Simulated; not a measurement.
Reactions of C₂H₁₀BNSi (`CNB[SiH2]C`).

Gas-phase electronic energies from the program, PBE0-D4/def2-TZVP geometries. CBS: MP2 limit from def2 TZ/QZ plus the TZ coupled-cluster correction, frozen cores. This one scheme is used for every species. Triplets are unrestricted, without spin–orbit coupling. Each species was taken in one conformer, which may not be the lowest.

```tsv
reaction	MP2/CBS(def2) (kJ/mol)	CCSD(T)/CBS(def2) (kJ/mol)
`CNB[SiH2]C` + H₂ → `CNB[SiH3]` + CH₄	-26	-31
`CNB[SiH2]C` → `CBN[SiH2]C`	-148	-138
`CNB[SiH2]C` → `CBNC` + `[SiH2]`	231	215
`CNB[SiH2]C` + NH₃ → `CNBN` + `C[SiH3]`	-104	-99
`CNB[SiH2]C` + `OC(F)(F)F` → `C[SiH2]OC(F)(F)F` + `BNC`	-121	-114
`CNB[SiH2]C` + H₂S → `CNBS` + `C[SiH3]`	-89	-81
`CNB[SiH2]C` + HCl → `C[SiH2]BCl` + CH₃NH₂	61	62
`CNB[SiH2]C` → `CBNC[SiH3]`	-9	-5
`CNB[SiH2]C` → `CNB[SiH3]` + `[CH2]` (triplet)	487	472
`CNB[SiH2]C` + silanol → `C[SiH2]BO[SiH3]` + CH₃NH₂	31	27
```

Largest T1 diagnostic: 0.014, for `[SiH2]`.

Wall-clock times of runs on species here: PBE0-D4/def2-TZVP vibrational analysis (19 runs), 0.15 s to 3.6 min each. They ran on 2 to 4 threads of various AMD EPYC, Arm Neoverse and Intel Xeon processors (where recorded). Some shared hosts; development build.
